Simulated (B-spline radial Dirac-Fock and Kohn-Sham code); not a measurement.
EELS cross sections of the Fr N2 (4p1/2) edge

System: neutral francium, [Rn] 7s1. Model: the first Born approximation with generalised oscillator strengths from a Dirac-Hartree-Slater potential (longitudinal and transverse terms; continuum final states only, so no white lines or fine structure). Program: a radial finite-basis atomic code. The edge is taken at 980.0 eV (tabulated value).

Edge shape dσ/dE in barn per eV:

| E − edge (eV) | 120 kV, 50 mrad | 300 kV, 5 mrad | 300 kV, 50 mrad |
| --- | --- | --- | --- |
| 1 | 1.21 | 0.339 | 1.04 |
| 3 | 1.20 | 0.307 | 1.03 |
| 6 | 1.31 | 0.294 | 1.17 |
| 10 | 1.15 | 0.268 | 0.978 |
| 15 | 1.10 | 0.258 | 0.932 |
| 20 | 1.08 | 0.254 | 0.914 |
| 30 | 1.06 | 0.250 | 0.892 |
| 40 | 1.04 | 0.247 | 0.878 |
| 50 | 1.03 | 0.242 | 0.867 |
| 65 | 1.02 | 0.235 | 0.857 |
| 80 | 1.01 | 0.229 | 0.852 |
| 100 | 1.00 | 0.221 | 0.851 |
| 125 | 0.991 | 0.211 | 0.854 |
| 150 | 0.979 | 0.202 | 0.853 |
| 200 | 0.942 | 0.185 | 0.840 |
| 250 | 0.894 | 0.168 | 0.814 |
| 300 | 0.842 | 0.154 | 0.780 |

For the first setting the maximum lies 6 eV above the edge. The intensity 300 eV above the edge is 64 % of the maximum.

Values without a named source are computed, but for edge energies of neutral atoms, which are taken from tables.
